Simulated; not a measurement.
Species: Cn. Configuration: [Rn] 5f14 6d9 7s2 7p1 (a chosen configuration; the ground configuration is not known).

All-electron calculation, Dirac Kohn-Sham, PBE, spin-unpolarised, spherical densities, finite nucleus; open shells fill j = l - 1/2 first; Fermi nuclear charge, rms radius 6.07 fm (estimated from 0.836 A^(1/3) + 0.57 fm). Program: a radial shooting solver on a logarithmic mesh with Libxc functionals.

Energy parts (eV):
part                       energy
total                 -1288617.55
kinetic                1838870.43
electron-nucleus      -3568076.64
Hartree                 459721.00
exchange-correlation    -19132.33

Orbitals (lengths in bohr, moments of r in powers of bohr; <r^-3> diverges for s and p1/2):
| orbital | occ. | eigenvalue (eV) | <r^-3> | <1/r> |
|---|---|---|---|---|
| 1s1/2 | 2 | -191337.7 | - | 185.8 |
| 2s1/2 | 2 | -38865.69 | - | 49.81 |
| 2p1/2 | 2 | -37905.26 | - | 50.57 |
| 2p3/2 | 4 | -27064.71 | 74110 | 28.75 |
| 3s1/2 | 2 | -10404.68 | - | 17.44 |
| 3p1/2 | 2 | -9924.267 | - | 17.52 |
| 3p3/2 | 4 | -7305.016 | 20150 | 11.72 |
| 3d3/2 | 4 | -6541.032 | 3651 | 11.62 |
| 3d5/2 | 6 | -6093.365 | 2428 | 10.76 |
| 4s1/2 | 2 | -2965.785 | - | 7.409 |
| 4p1/2 | 2 | -2728.729 | - | 7.347 |
| 4p3/2 | 4 | -1983.202 | 5906 | 5.376 |
| 4d3/2 | 4 | -1611.964 | 1047 | 5.208 |
| 4d5/2 | 6 | -1491.517 | 670.9 | 4.900 |
| 4f5/2 | 6 | -1004.329 | 182.5 | 4.686 |
| 4f7/2 | 8 | -968.9217 | 165.3 | 4.572 |
| 5s1/2 | 2 | -765.5430 | - | 3.418 |
| 5p1/2 | 2 | -659.3205 | - | 3.320 |
| 5p3/2 | 4 | -446.3706 | 1679 | 2.556 |
| 5d3/2 | 4 | -291.0251 | 268.7 | 2.353 |
| 5d5/2 | 6 | -260.8756 | 168.4 | 2.226 |
| 6s1/2 | 2 | -137.3762 | - | 1.515 |
| 6p1/2 | 2 | -99.2007 | - | 1.403 |
| 5f5/2 | 6 | -78.0935 | 33.73 | 1.851 |
| 5f7/2 | 8 | -71.7763 | 29.96 | 1.803 |
| 6p3/2 | 4 | -55.2035 | 322.0 | 1.072 |
| 6d3/2 | 4 | -12.4219 | 31.34 | 0.7993 |
| 7s1/2 | 2 | -10.7805 | - | 0.5377 |
| 6d5/2 | 5 | -9.0912 | 17.83 | 0.7337 |
| 7p1/2 | 1 | -3.7126 | - | 0.4093 |
| 7p3/2 | 0 | -1.1319 | 13.35 | 0.2627 |

The highest occupied level is 7p1/2 at -3.713 eV. The density falls to 0.001 e/bohr^3 at r = 4.48 bohr.

The run behind this took 0.27 s on one thread (processor not recorded).
